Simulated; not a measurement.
Au, configuration [Xe] 4f14 5d10 5f1 (not the ground configuration).

Method: Dirac Kohn-Sham, LDA (Slater exchange, VWN5 correlation), spin-unpolarised, spherical densities, finite nucleus; open shells fill j = l - 1/2 first; Fermi nuclear charge, rms radius 5.4371 fm; computed with a radial shooting solver on a logarithmic mesh with Libxc functionals.

Energy parts (hartree):
total: -19032.9613
kinetic: 21844.1569
electron-nucleus: -47915.5033
Hartree: 7393.0221
exchange-correlation: -354.6370

Orbitals (lengths in bohr, moments of r in powers of bohr; r(max) is where P^2 peaks):
orbital  occ.  eigenvalue (hartree)   r(max)    <1/r>
1s1/2       2             -2960.229  0.01043    95.60
2s1/2       2             -522.1846  0.06044    23.50
2p1/2       2             -501.0828  0.04447    23.48
2p3/2       4             -433.7027  0.05185    19.13
3s1/2       2             -123.4169   0.1701    8.625
3p1/2       2             -113.8651   0.1586    8.545
3p3/2       4             -99.00029   0.1737    7.411
3d3/2       4             -83.01507   0.1351    7.312
3d5/2       6             -79.81718   0.1393    7.054
4s1/2       2             -26.95603   0.3834    3.653
4p1/2       2             -22.87576   0.3814    3.546
4p3/2       4             -19.30181   0.4125    3.150
4d3/2       4             -12.59505   0.4052    2.948
4d5/2       6             -11.92932   0.4148    2.856
5s1/2       2              -4.23684   0.8483    1.481
4f5/2       6              -3.31851   0.3726    2.481
4f7/2       8              -3.17831   0.3773    2.445
5p1/2       2              -2.90788   0.8960    1.353
5p3/2       4              -2.29615   0.9770    1.205
5d3/2       4              -0.54752    1.193   0.8629
5d5/2       6              -0.48945    1.235   0.8239
5f5/2       1              -0.01620    16.36  0.06271
5f7/2       0              -0.01620    16.36  0.06271

The highest occupied level is 5f5/2 at -0.441 eV. Summed over all electrons, <r^2> = 383.5 bohr^2, which gives a Langevin (diamagnetic) susceptibility term of -304 x 10^-6 cm^3/mol.

Time and hardware: the calculation behind this took 0.27 s (wall time) on one thread (processor not recorded).
